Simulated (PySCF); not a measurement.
The PySCF input:
```python
from pyscf import gto, scf, dft

mol = gto.Mole()
mol.atom = '''
    Si    0.06957115   -0.44374148    0.00392664
    O    -0.17058125    1.08800809   -0.00962772
    H    -0.99443389   -1.43247912   -0.00059018
    H     1.38508776   -1.05920486    0.02263895
'''
mol.basis = '6-31g'
mol.spin = 2
mol.verbose = 4
mol.build()

mf = dft.UKS(mol)
mf.xc = 'lda,vwn'
mf.kernel()
mf.analyze()
```

Predict the number of basis functions from SVWN5/6-31G run with PySCF.

26

Give the <S^2> at the level SVWN5/6-31G.

2.002

What is the computed dipole moment (SVWN5/6-31G)?

2.28 D

These values belong to triplet silanone (H2Si=O), as set by `mol.spin = 2`. This is an excited state: the molecule's ground state is a closed-shell singlet.
